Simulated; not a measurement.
Reactions of CH$_{7}$B$_{2}$FSi, SMILES `BB(C)[SiH2]F`.

Computed with an electronic-structure code on PBE0-D4/def2-TZVP structures; ΔE is electronic, products minus reactants. CBS: MP2 limit from def2 TZ/QZ plus the TZ coupled-cluster correction, frozen cores. One conformer a species, not always the lowest. Close contacts that the SMILES don't draw, and that count in the energies: Cl···B 2.08 Å in `BC(C)(F)Cl`.

Order these by ΔE at CCSD(T)/CBS, lowest first. (Estimate.)
A. `BB(C)[SiH2]F` + `BN(C)C` → `BB(C)C` + `BN(C)[SiH2]F`
B. `BB(C)[SiH2]F` + `C[SiH2][SiH2]O` → `CB(C)[SiH2]F` + `B[SiH2][SiH2]O`
C. `BB(C)[SiH2]F` + `FBC[SiH3]` → `BB(C)F` + `F[SiH2]BC[SiH3]`
D. `BB(C)[SiH2]F` + `CC(F)(F)Cl` → `BC(C)(F)Cl` + `CB(F)[SiH2]F`
E. `BB(C)[SiH2]F` + `OC(O)(O)O` → `OC(O)(O)[SiH2]F` + `BB(C)O`
F. `BB(C)[SiH2]F` + `CO[SiH](C)F` → `B[SiH](F)OC` + `CB(C)[SiH2]F`

D (-46.9 kcal/mol), A (-31.4 kcal/mol), E (-29.4 kcal/mol), B (+1.2 kcal/mol), C (+5.8 kcal/mol), F (+9.1 kcal/mol).

Largest T1 diagnostic: 0.014, for `B[SiH2][SiH2]O`.

Wall times of runs on species here: PBE0-D4/def2-TZVP vibrational analysis (13 runs), 75 s to 5 min each. They ran on 2 to 4 threads of various AMD EPYC, Arm Neoverse and Intel Xeon processors (where recorded). Some shared hosts; development build.
